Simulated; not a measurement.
Geometry optimisation, DFT LDA, scalar-relativistic, plane waves, PAW.

input.yaml

```yaml
crystal:
  lattice:
    - [7.53, 0.0, 0.0]
    - [-3.765, 6.521171, 0.0]
    - [0.0, 0.0, 13.0]
  atoms:
    - { symbol: B, position: [0.0, 0.0, 0.07692308] }
    - { symbol: "N", position: [0.22222222, 0.11111112, 0.07692308] }
    - { symbol: B, position: [1.0e-08, 0.33333335, 0.07692308] }
    - { symbol: "N", position: [0.22222223, 0.44444446, 0.07692308] }
    - { symbol: B, position: [1.0e-08, 0.6666667, 0.07692308] }
    - { symbol: "N", position: [0.22222224, 0.77777781, 0.07692308] }
    - { symbol: B, position: [0.33333333, 0.0, 0.07692308] }
    - { symbol: "N", position: [0.55555556, 0.11111112, 0.07692308] }
    - { symbol: B, position: [0.33333334, 0.33333335, 0.07692308] }
    - { symbol: "N", position: [0.55555557, 0.44444446, 0.07692308] }
    - { symbol: B, position: [0.33333335, 0.6666667, 0.07692308] }
    - { symbol: "N", position: [0.55555557, 0.77777781, 0.07692308] }
    - { symbol: B, position: [0.66666667, 0.0, 0.07692308] }
    - { symbol: "N", position: [0.88888889, 0.11111112, 0.07692308] }
    - { symbol: B, position: [0.66666667, 0.33333335, 0.07692308] }
    - { symbol: "N", position: [0.8888889, 0.44444446, 0.07692308] }
    - { symbol: B, position: [0.66666668, 0.6666667, 0.07692308] }
    - { symbol: "N", position: [0.88888891, 0.77777781, 0.07692308] }
    - { symbol: B, position: [0.74074075, 0.25925927, 0.18692308], spin: 1.0 }
magnetization:
  spin_polarized: true
basis:
  ecutwfc: 420.0
kpoints:
  mp_grid: { grid: [2, 2, 1] }
hamiltonian:
  xc: lda
scf:
  occupations: { method: gaussian, width: 0.05 }
  lower_state_search: "off"
relax:
  f_tol: 0.03
  max_steps: 60
  adjacent_minimum: "off"
```

Command:

```bash
$ dft run input.yaml --threads 2 --pin off --max-ram 5120MiB --backend cpu --events-out ev --progress --plain --runs-dir out
```

Task: Where does it end, and by what steps?

Result: The forces met the threshold. Limits of this set-up: slab without dipole correction. After 6 steps the energy has fallen by 0.660 eV; B19 moved furthest, 0.48 Å.

```json
{"step": "0", "energy less start (eV)": "0.0000", "largest force component (eV/Å)": "2.511", "accepted": "yes"}
{"step": "1", "energy less start (eV)": "-0.4365", "largest force component (eV/Å)": "1.469", "accepted": "yes"}
{"step": "2", "energy less start (eV)": "-0.6049", "largest force component (eV/Å)": "0.353", "accepted": "yes"}
{"step": "3", "energy less start (eV)": "-0.6542", "largest force component (eV/Å)": "0.183", "accepted": "yes"}
{"step": "4", "energy less start (eV)": "-0.6538", "largest force component (eV/Å)": "0.217", "accepted": "no"}
{"step": "5", "energy less start (eV)": "-0.6600", "largest force component (eV/Å)": "0.043", "accepted": "yes"}
{"step": "6", "energy less start (eV)": "-0.6605", "largest force component (eV/Å)": "0.011", "accepted": "yes"}
```

```xyz
19
Lattice="7.5300 0.0000 0.0000 -3.7650 6.5212 0.0000 0.0000 0.0000 13.0000" Properties=species:S:1:pos:R:3
B 0.021 -0.012 0.971
N 1.274 0.717 0.986
B -1.230 2.160 0.967
N 0.010 2.892 0.934
B -2.494 4.345 0.998
N -1.241 5.064 0.975
B 2.520 -0.012 0.998
N 3.788 0.708 1.015
B 1.264 2.172 0.944
N 2.496 2.906 0.935
B 0.014 4.339 0.949
N 1.265 5.066 0.934
B 5.045 -0.015 0.967
N 6.301 0.710 0.941
B 3.742 2.187 1.144
N 5.046 2.887 1.015
B 2.516 4.341 0.944
N 3.781 5.059 0.986
B 4.370 1.825 2.826
```

Whether the end is a true minimum wasn't checked by a vibrational analysis.

Run time: 46 s on 2 threads of Arm Neoverse V1, with other jobs on the host, peak memory 0.9 GiB.
